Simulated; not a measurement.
Calculated with an electronic-structure code (gas phase, PBE0-D4/def2-TZVP geometries, no zero-point term in ΔE). CBS: MP2 limit from def2 TZ/QZ plus the TZ coupled-cluster correction, frozen cores. DFT in def2-TZVPP. One conformer a species, not always the lowest.

Consider the substitution at a C–C bond: `CCC(C)C#N` + `[SiH3]S` → `N#CS[SiH3]` + `CCCC`.

```json
{"level": "BLYP", "ΔE (kcal/mol)": "5.1"}
{"level": "r2SCANh", "ΔE (kcal/mol)": "7.5"}
{"level": "MP2/def2-SVP", "ΔE (kcal/mol)": "9.9"}
{"level": "CCSD/def2-SVP", "ΔE (kcal/mol)": "10.6"}
```

**Question.** What does CCSD(T)/CBS give? (Estimate.)

**Answer.** The program gave: +9.1 kcal/mol. The listed levels differ from it by -4.0, -1.6, 0.8, 1.5 kcal/mol.

Largest T1 diagnostic among the species: 0.014.

At CCSD(T), def2-SVP lies +1.1 kcal/mol from the extrapolated value and def2-TZVPP −0.1 kcal/mol. From BLYP to BHLYP (50 % exact exchange), in def2-TZVPP and without D4, ΔE moves by +3.6 kcal/mol. In def2-TZVPP, CCSD(T) changes the Hartree–Fock value by −1.7 kcal/mol (the triples alone add −0.6 kcal/mol) and MP2 changes it by −2.2 kcal/mol.

CCSD(T)/CBS has its own doubt, a few kJ/mol and more with outer-core shells, so smaller differences from it don't rank the levels.

Wall times of runs on species here: PBE0-D4/def2-TZVP vibrational analysis (4 runs), 28 s to 4.7 min each. They ran on 2 threads of AMD EPYC 7R13 or Intel Xeon Platinum 8488C (where recorded), plus one NVIDIA H100 GPU for one of the runs. Some shared hosts and GPUs; development build.
